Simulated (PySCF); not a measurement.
**`C#CP(C)C(=C)C`: 4 charge schemes on one density**

C₆H₉P.
Geometry (GFN2-xTB, Å), atoms numbered from 1 in this order:
```
atom  x, y, z in Å
C1    -1.576    2.740    0.124
C2    -1.136    1.666   -0.191
P3    -0.552    0.150   -0.887
C4    -1.706   -0.979    0.043
C5     0.950   -0.116    0.149
C6     1.402    0.770    1.023
C7     1.663   -1.398   -0.159
H8    -1.949    3.666    0.454
H9    -2.723   -0.784   -0.292
H10   -1.460   -2.016   -0.180
H11   -1.637   -0.809    1.116
H12    2.308    0.598    1.584
H13    0.890    1.698    1.212
H14    2.570   -1.491    0.434
H15    1.023   -2.257    0.045
H16    1.927   -1.429   -1.217
```

Density: PBE0/pcSseg-1 (PySCF); schemes: Mulliken, IAO, Hirshfeld and ESP-fitted. One conformer (not necessarily the lowest) at the GFN2-xTB geometry, without solvent, vibrations or thermal averaging.

Task: Which atoms carry the highest charge in the Mulliken, IAO, Hirshfeld and ESP-fitted schemes?

Result: The schemes don't all agree: Mulliken P3 (+0.607); IAO P3 (+0.565); Hirshfeld P3 (+0.187); ESP-fitted C5 (+0.347).

Task: At which atom do the 4 schemes differ most?

Result: At C5: from -0.647 (Mulliken) to +0.347 e (ESP-fitted), 0.994 e apart.

Task: Give the atomic charges in each scheme.

Result: In e:

```tsv
atom	environment	Mulliken	IAO	Hirshfeld	ESP-fitted
C1	terminal alkyne carbon	-0.338	-0.217	-0.094	-0.542
C2	alkyne carbon	-0.098	-0.267	-0.102	+0.242
P3	phosphine phosphorus	+0.607	+0.565	+0.187	-0.223
C4	sp3 carbon bound to phosphorus	-0.443	-0.599	-0.161	-0.252
C5	fully substituted alkene carbon	-0.647	-0.165	-0.038	+0.347
C6	terminal =CH2 carbon	-0.038	-0.320	-0.110	-0.555
C7	allylic carbon	-0.155	-0.423	-0.120	-0.510
H8	alkyne hydrogen	+0.054	+0.202	+0.095	+0.336
H9	methyl hydrogen	+0.154	+0.163	+0.046	+0.135
H10	methyl hydrogen	+0.142	+0.152	+0.043	+0.116
H11	methyl hydrogen	+0.153	+0.157	+0.040	+0.057
H12	vinylic hydrogen	+0.104	+0.144	+0.044	+0.200
H13	vinylic hydrogen	+0.123	+0.156	+0.033	+0.188
H14	methyl hydrogen	+0.121	+0.150	+0.049	+0.135
H15	methyl hydrogen	+0.125	+0.145	+0.043	+0.169
H16	methyl hydrogen	+0.136	+0.155	+0.044	+0.156
```

Mean size of the charges over all atoms: ESP-fitted 0.260 e, IAO 0.249 e, Mulliken 0.215 e, Hirshfeld 0.078 e. Each set sums to the total charge, 0, to within 0.001 e. The Hirshfeld scheme divides the density at each point in proportion to the densities of the neutral, spherically averaged free atoms.

Task: How many electrons does the Hirshfeld scheme count on P3?

Result: Z − q = 15 − (+0.187) = 14.813.

Task: Sum the charges by element, for elements with more than one atom.

Result: 
| element | atoms | Mulliken | IAO | Hirshfeld | ESP-fitted |
| --- | --- | --- | --- | --- | --- |
| C | 6 | -1.719 | -1.990 | -0.624 | -1.270 |
| H | 9 | +1.112 | +1.424 | +0.438 | +1.493 |

The run behind these numbers computed NMR shieldings as well. On Arm Neoverse V1, one thread, shared host with 32 logical CPUs at a one-minute load of 23, this took 31 s (with the writing of density and orbital grids) and 0.77 GiB of memory at its peak.
